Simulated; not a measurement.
A set of 12 reactions (group exchange), with CCSD(T)/CBS values in kJ/mol:

```csv
reaction,ΔE
`CCCCCCCC(C)=O` + CH₃OH → `CCCCCO` + `CCCC(C)=O`,-10.2
`CNB[SiH2]C` + `C=C(CC)CC` → `CNB[SiH3]` + `C=C(CC)C(C)C`,34.0
`O[SiH2]O[SiH2]O` + `CC(N)CO` → `C[SiH2]O[SiH2]O` + `NC(O)CO`,127.8
`FCC(F)C(F)F` + `CCF` → `C[C@H](F)[C@H](F)C(F)F` + `CF`,-1.6
`C[B](C)[InH2]` + `CS(=O)(=O)c1ccccc1` → `C[BH][InH2]` + `Cc1ccc(S(C)(=O)=O)cc1`,38.4
`N[SiH]([GaH2])[TeH]` + `C1=NC1` → `[GaH2][C]1=NC1` + `N[SiH2][TeH]`,20.9
`N[CH]([SiH3])[SnH3]` + `[NH2][GeH3]` → `[NH2][GeH2][SnH3]` + `NC[SiH3]`,-62.9
`C[SiH](N)I` + `C=N` → `C[SiH](I)C=N` + NH₃,63.3
`O[SiH2]O[SiH2]O` + SiH₄ → `O[SiH2]O[SiH2][SiH3]` + H₂O,116.2
`C=C([SiH3])[TeH]` + `NBF` → `NB(F)[TeH]` + `C=C[SiH3]`,-56.0
`N[SiH]([GaH2])[TeH]` + `C=CC` → `C=CC[TeH]` + `N[SiH2][GaH2]`,134.6
`N[CH2][Al]([OH])[SH]` + `C=C=O` → `NCC=C=O` + `[OH][AlH][SH]`,18.9
```

Gas-phase electronic energies from the program, PBE0-D4/def2-TZVP geometries. CBS: MP2 limit from def2 TZ/QZ plus the TZ coupled-cluster correction, frozen cores. This one scheme is used for every species. Functionals use def2-TZVPP. B3LYP here is the variant with VWN-RPA as its local correlation; programs differ in this. def2 core potentials past Kr. For Ga, Ge, I, In, Sn, Te outer-core shells are correlated without core-valence functions, which leaves a few kJ/mol of doubt a bond. Scalar relativity is left out up to krypton. One conformer a species, not always the lowest. Close contacts that the SMILES don't draw, and that count in the energies: Te···Ga 2.88 Å in `N[SiH]([GaH2])[TeH]`.

**Question.** Give the mean, mean absolute and largest difference (level minus CCSD(T)/CBS, kJ/mol) for: PBE0-D4, B3LYP-D4, ωB97X-V, ωB97M-V, B2PLYP, PBE, PBE0, B3LYP, HF/def2-TZVPP, MP2/def2-TZVPP, CCSD/def2-TZVPP, HF/CBS(def2), MP2/CBS(def2), CCSD/CBS(def2). (Best estimate.)

**Answer.** The calculation gave: 
```csv
level,mean,mean absolute,largest
PBE0-D4,-1.5,5.4,-13.8
B3LYP-D4,-1.1,3.1,-7.3
ωB97X-V,-3.2,4.1,-11.5
ωB97M-V,-0.8,3.6,8.1
B2PLYP,-1.2,4.9,-11.5
PBE,-2.1,7.3,-16.5
PBE0,-2.3,5.6,-10.8
B3LYP,-2.6,7.1,-12.7
HF/def2-TZVPP,-5.8,14.7,-40.9
MP2/def2-TZVPP,1.0,3.7,10.8
CCSD/def2-TZVPP,-2.1,4.0,-12.8
HF/CBS(def2),-5.7,14.9,-43.1
MP2/CBS(def2),2.1,2.7,7.4
CCSD/CBS(def2),-0.9,2.3,-5.9
```

The largest T1 diagnostic in the set is 0.016, for `C=C=O` (customary mark 0.02).

CCSD(T)/CBS is a level of theory with its own doubt, and the functionals carry their triple-zeta basis error, so these figures describe this set and don't rank the functionals.

Wall-clock times of runs on species here (3 to 28 atoms): PBE0-D4/def2-TZVPP single point (46 runs), 0.2 to 14 s each on 2 to 4 threads, plus one NVIDIA H100 GPU for 8 of the runs; B97M-V/def2-TZVPP single point (43 runs), 0.55 to 16 s each on 2 to 4 threads, plus one NVIDIA H100 GPU for 7 of the runs; PBE0-D4/def2-TZVP relaxation (46 runs), 0.8 to 80 s each on 2 to 4 threads, plus one NVIDIA H100 GPU for 8 of the runs; PBE0-D4/def2-TZVP vibrational analysis (37 runs), 0.8 s to 3.8 min each on 2 to 4 threads, plus one NVIDIA H100 GPU for one of the runs. They ran on various AMD EPYC, Arm Neoverse and Intel Xeon processors (where recorded). Some hosts and some GPUs were shared with other jobs. The program was a development build.
